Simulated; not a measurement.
`COB(O)S`. The species carries charge 0 and has multiplicity 1. The structure was optimised at the PBE0-D4/def2-TZVP level. It is one conformer, not always the lowest.

```xyz
10

C     0.485    1.054    1.105
O     0.676   -0.207    0.498
B    -0.116   -0.650   -0.512
O     0.118   -1.874   -1.057
S    -1.491    0.369   -1.152
H    -0.505    1.123    1.565
H     1.244    1.167    1.879
H     0.595    1.862    0.377
H     0.865   -2.309   -0.635
H    -1.870   -0.536   -2.067
```

(1) What is the dipole moment at B3LYP/def2-TZVPP? (An estimate is asked.)

(2) And with PBE, r2SCAN, ωB97M-V? (An estimate is asked.)

(3) Give the Mulliken charges with B3LYP, r2SCAN, PBE in def2-TZVPP. (Estimate.)

Answers

(1) Computed: 1.37 D, with components (0.94, 0.18, 0.98) D in this frame, pointing from negative to positive charge.

(2) The program gave: PBE 1.35 D, r2SCAN 1.38 D, ωB97M-V 1.39 D.

(3) Computed: 
```json
{"atom": "C1", "B3LYP": "-0.13", "r2SCAN": "0.01", "PBE": "-0.14"}
{"atom": "O2", "B3LYP": "-0.32", "r2SCAN": "-0.34", "PBE": "-0.25"}
{"atom": "B3", "B3LYP": "0.34", "r2SCAN": "0.36", "PBE": "0.27"}
{"atom": "O4", "B3LYP": "-0.29", "r2SCAN": "-0.32", "PBE": "-0.26"}
{"atom": "S5", "B3LYP": "-0.26", "r2SCAN": "-0.24", "PBE": "-0.27"}
{"atom": "H6", "B3LYP": "0.11", "r2SCAN": "0.07", "PBE": "0.11"}
{"atom": "H7", "B3LYP": "0.12", "r2SCAN": "0.07", "PBE": "0.11"}
{"atom": "H8", "B3LYP": "0.11", "r2SCAN": "0.07", "PBE": "0.11"}
{"atom": "H9", "B3LYP": "0.20", "r2SCAN": "0.21", "PBE": "0.20"}
{"atom": "H10", "B3LYP": "0.12", "r2SCAN": "0.12", "PBE": "0.13"}
```

B3LYP here is the variant with VWN-RPA as its local correlation; programs differ in this.

Wall times of runs on this molecule (10 atoms): PBE0-D4/def2-TZVPP single point, 6.5 s on 2 threads; wB97M-V/def2-TZVPP single point, 17 s on 2 threads; PBE0-D4/def2-TZVP relaxation, 31 s on one NVIDIA H100 GPU, with 2 threads. The processor was AMD EPYC 7R13. The hosts and some GPUs were shared, so the times are rough. The program was a development build.
